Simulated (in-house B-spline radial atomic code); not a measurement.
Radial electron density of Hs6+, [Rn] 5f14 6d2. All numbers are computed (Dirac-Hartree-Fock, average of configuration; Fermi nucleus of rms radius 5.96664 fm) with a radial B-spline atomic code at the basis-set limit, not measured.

Columns: r (bohr), 4πr²n(r) (electrons per bohr), bar.

```
0.000185    7.117 #
0.000231    9.774 ##
0.000288     13.2 ###
0.000359    17.59 ####
0.000447    23.17 #####
0.000558    30.29 ######
0.000695    39.11 ########
0.000867    50.04 ##########
 0.00108    63.19 #############
 0.00135    78.99 ################
 0.00168    96.79 ####################
 0.00209    116.4 ########################
 0.00261    137.2 ############################
 0.00326    157.3 ################################
 0.00406    174.1 ###################################
 0.00506    185.4 #####################################
 0.00631    188.9 ######################################
 0.00787    183.9 #####################################
 0.00981    173.1 ###################################
  0.0122    162.4 #################################
  0.0152      160 ################################
   0.019    172.1 ###################################
  0.0237    195.2 #######################################
  0.0295    214.5 ###########################################
  0.0368    213.7 ###########################################
  0.0459    193.2 #######################################
  0.0572    178.6 ####################################
  0.0714    193.5 #######################################
   0.089    217.8 ############################################
   0.111    205.4 ##########################################
   0.138    163.3 #################################
   0.172    150.1 ##############################
   0.215    168.6 ##################################
   0.268    150.2 ##############################
   0.334    95.14 ###################
   0.416    66.59 #############
   0.519    67.01 ##############
   0.647    58.85 ############
   0.807     40.7 ########
    1.01    25.53 #####
    1.25    15.21 ###
    1.56      7.3 #
    1.95    2.617 #
    2.43   0.6859 
    3.03    0.119 
    3.78   0.0116 
    4.71 0.0005182 
    5.87 8.099e-06
```

On this grid the curve has 5 maxima, near 0.00631, 0.0295, 0.089, 0.215, 0.519 bohr.

The 6d3/2 radial function P(r) = rR(r), positive near the nucleus, with its small component Q(r) (sign convention: Q ≈ (P' + κP/r)/2c):

| r (bohr) | P | Q |
| --- | --- | --- |
| 0.00326 | 0.0009542 | 0.002411 |
| 0.00506 | 0.002528 | 0.005004 |
| 0.00787 | 0.006809 | 0.009973 |
| 0.0122 | 0.01797 | 0.01847 |
| 0.019 | 0.04547 | 0.03084 |
| 0.0295 | 0.1023 | 0.04284 |
| 0.0459 | 0.1875 | 0.04301 |
| 0.0714 | 0.2278 | 0.01871 |
| 0.111 | 0.06359 | -0.01765 |
| 0.172 | -0.2593 | -0.02255 |
| 0.268 | -0.1854 | 0.008373 |
| 0.416 | 0.3765 | 0.01527 |
| 0.647 | 0.2643 | -0.005706 |
| 1.01 | -0.6064 | -0.0106 |
| 1.56 | -0.9048 | -0.003275 |
| 2.43 | -0.4445 | 0.0005463 |
| 3.78 | -0.06554 | 0.0002574 |
| 5.87 | -0.00164 | 9.225e-06 |

A run of the calculation behind this took 2.2 s on one thread (processor not recorded).
